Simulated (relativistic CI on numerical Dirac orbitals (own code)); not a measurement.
U⁴⁺: N4,5 absorption edge

Computed with this model: Dirac-Coulomb-Breit CI, orbitals from a KLI potential per configuration, QED by a radiative potential, multiplet model of core-to-valence dipole absorption, unscaled Slater integrals; configurations [Rn] 5f2 → [Kr] 4d9 4f14 5s2 5p6 5d10 5f3 6s2 6p6; 300 K; Lorentzian 1.8 eV and Gaussian 0.5 eV FWHM. Energies are those of the free ion, without screening or charge transfer. The branching ratio is the share of the lower-energy edge in the whole absorption, uncertain by about 0.02 where the edges overlap. S is read from ⟨S²⟩ = S(S + 1).

Case free ion, the dichroism is that of the ground state at zero temperature, magnetised by magnetic field 10 T along z. The dichroism I(Δm = −1) − I(Δm = +1), over the sum of the three polarisations, integrates to -0.0101 on the lower edge and -0.1044 on the upper edge. The branching ratio is 0.725.

Problem. Use the orbital sum rule with 12 holes to get ⟨Lz⟩.

Solution. For a d → f edge ⟨Lz⟩ = 3 × n_h × (sum of both integrals) in this sign convention = -4.12; the ground state itself has ⟨Lz⟩ = -4.72 and ⟨Sz⟩ = 0.72. The rule assumes one radial integral for both edges, which relativistic orbitals only approach.
